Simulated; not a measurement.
Md88+, 13 electrons, occupied as [Ne] 3s2 3p1. Method: scalar-relativistic Kohn-Sham, PBE, spin-unpolarised, spherical densities, point nucleus; computed with a radial shooting solver on a logarithmic mesh with Libxc functionals.

Unscreened Slater integrals over Kohn-Sham orbitals (cm^-1).

F0(3p,3p): 1599900
F2(3p,3p): 791410
F0(3p,3s): 1619500
G1(3p,3s): 1050400
F0(3p,2p): 2120500
F2(3p,2p): 555770
G0(3p,2p): 227700
G2(3p,2p): 252270
F0(3p,2s): 2092200
G1(3p,2s): 185520
F0(3s,3s): 1644200
F0(3s,2p): 2137100
G1(3s,2p): 234770
F0(3s,2s): 2125000
G0(3s,2s): 191970
F0(2p,2p): 4274400
F2(2p,2p): 2000800
F0(2p,2s): 4139500
G1(2p,2s): 2436400
F0(2s,2s): 4077400

Derived for the open shells (J is the average intra-shell exchange parameter used in DFT+U). 3p: J = F2/5 = 158300 cm^-1.

Cost: the calculation behind this needed 0.07 s of wall time on one thread (processor not recorded).
